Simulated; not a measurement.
Reactions of `C=C[SiH2]CN`.

Computed with an electronic-structure code on PBE0-D4/def2-TZVP structures; ΔE is electronic, products minus reactants. CCSD(T)/CBS adds triple-zeta CCSD(T) − MP2 to the extrapolated MP2 energy (def2 sets, frozen cores). This one scheme is used for every species. DFT in def2-TZVPP. For Se outer-core shells are correlated without core-valence functions, which leaves a few kJ/mol of doubt a bond. Scalar relativity is left out up to krypton. One conformer a species, not always the lowest.

```json
{"reaction": "`C=C[SiH2]CN` + `CS[SiH](Cl)Cl` → `C=C[SiH2]S[SiH](Cl)Cl` + `CCN`", "CCSD(T)/CBS(def2) (kcal/mol)": "?"}
{"reaction": "`C=C[SiH2]CN` + PH₃ → `NC[SiH2]P` + `C=C`", "CCSD(T)/CBS(def2) (kcal/mol)": "-5.9"}
{"reaction": "`C=C[SiH2]CN` → `C/C(N)=C\\[SiH3]`", "CCSD(T)/CBS(def2) (kcal/mol)": "-9.0"}
{"reaction": "`C=C[SiH2]CN` + `BS` → `BSC=C` + `NC[SiH3]`", "CCSD(T)/CBS(def2) (kcal/mol)": "?"}
{"reaction": "`C=C[SiH2]CN` + `O[SiH](O)N[SiH](Cl)Cl` → `C=C[SiH2]N[SiH](Cl)Cl` + `NC[SiH](O)O`", "CCSD(T)/CBS(def2) (kcal/mol)": "?"}
{"reaction": "`C=C[SiH2]CN` → `CNC1C[SiH2]1`", "CCSD(T)/CBS(def2) (kcal/mol)": "18.8"}
{"reaction": "`C=C[SiH2]CN` + H₂Se → `NC[SeH]` + `C=C[SiH3]`", "CCSD(T)/CBS(def2) (kcal/mol)": "6.7"}
{"reaction": "`C=C[SiH2]CN` + `F[SiH2]O[SiH3]` → `C=C[SiH2]O[SiH2]F` + `NC[SiH3]`", "CCSD(T)/CBS(def2) (kcal/mol)": "-2.4"}
{"reaction": "`C=C[SiH2]CN` + `O[SiH2]F` → `C=C[SiH2]O[SiH2]F` + CH₃NH₂", "CCSD(T)/CBS(def2) (kcal/mol)": "-30.4"}
{"reaction": "`C=C[SiH2]CN` + `BNC(=C)C` → `BN[SiH2]C=C` + `C=C(C)CN`", "CCSD(T)/CBS(def2) (kcal/mol)": "-18.1"}
```

Fill in the missing values. (An estimate is asked.)

The program gave: `C=C[SiH2]CN` + `CS[SiH](Cl)Cl` → `C=C[SiH2]S[SiH](Cl)Cl` + `CCN`: -25.0 kcal/mol; `C=C[SiH2]CN` + `BS` → `BSC=C` + `NC[SiH3]`: +6.9 kcal/mol; `C=C[SiH2]CN` + `O[SiH](O)N[SiH](Cl)Cl` → `C=C[SiH2]N[SiH](Cl)Cl` + `NC[SiH](O)O`: +1.5 kcal/mol.

Largest T1 diagnostic: 0.015, for `BS`.

Wall-clock times of runs on species here (3 to 14 atoms): PBE0-D4/def2-TZVPP single point (25 runs), 0.5 to 9.5 s each on 2 to 4 threads, plus one NVIDIA H100 GPU for 4 of the runs; PBE0-D4/def2-TZVP vibrational analysis (18 runs), 4.5 s to 8.4 min each on 2 to 4 threads, plus one NVIDIA H100 GPU for one of the runs. They ran on various AMD EPYC, Arm Neoverse and Intel Xeon processors (where recorded). Some hosts and some GPUs were shared with other jobs. The program was a development build.
